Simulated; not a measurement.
Species: Db+. Configuration: [Rn] 5f14 6d2 7s2 (the NIST ground configuration). All-electron calculation, scalar-relativistic Kohn-Sham, PBE, spin-unpolarised, spherical densities, finite nucleus; Fermi nuclear charge, rms radius 5.96 fm (estimated from 0.836 A^(1/3) + 0.57 fm). Program: a radial shooting solver on a logarithmic mesh with Libxc functionals.

Unscreened Slater integrals over Kohn-Sham orbitals (hartree).

\begin{tabular}{lr}
integral & value \\ \hline
F0(6d,6d) & 0.39663 \\
F2(6d,6d) & 0.20584 \\
F4(6d,6d) & 0.13524 \\
F0(6d,7s) & 0.34102 \\
G2(6d,7s) & 0.13501 \\
F0(6d,5f) & 0.50561 \\
F2(6d,5f) & 0.14079 \\
F4(6d,5f) & 0.069146 \\
G1(6d,5f) & 0.059591 \\
G3(6d,5f) & 0.048093 \\
G5(6d,5f) & 0.037211 \\
F0(6d,6p) & 0.47385 \\
F2(6d,6p) & 0.21644 \\
G1(6d,6p) & 0.23213 \\
G3(6d,6p) & 0.14464 \\
F0(7s,7s) & 0.31058 \\
F0(7s,5f) & 0.39533 \\
G3(7s,5f) & 0.018214 \\
F0(7s,6p) & 0.37859 \\
G1(7s,6p) & 0.042238 \\
F0(5f,5f) & 1.0115 \\
F2(5f,5f) & 0.50676 \\
F4(5f,5f) & 0.33358 \\
F6(5f,5f) & 0.24611 \\
F0(5f,6p) & 0.74344 \\
F2(5f,6p) & 0.30870 \\
G2(5f,6p) & 0.17513 \\
G4(5f,6p) & 0.13327 \\
F0(6p,6p) & 0.63981 \\
F2(6p,6p) & 0.34980 \\
\end{tabular}

Derived for the open shells (J is the average intra-shell exchange parameter used in DFT+U). 6d: Racah B = F2/49 - 5 F4/441 = 0.002668 hartree, C = 35 F4/441 = 0.01073 hartree, C/B = 4.02, F4/F2 = 0.657, J = (F2 + F4)/14 = 0.02436 hartree.

The run behind this took 0.15 s on one thread (processor not recorded).
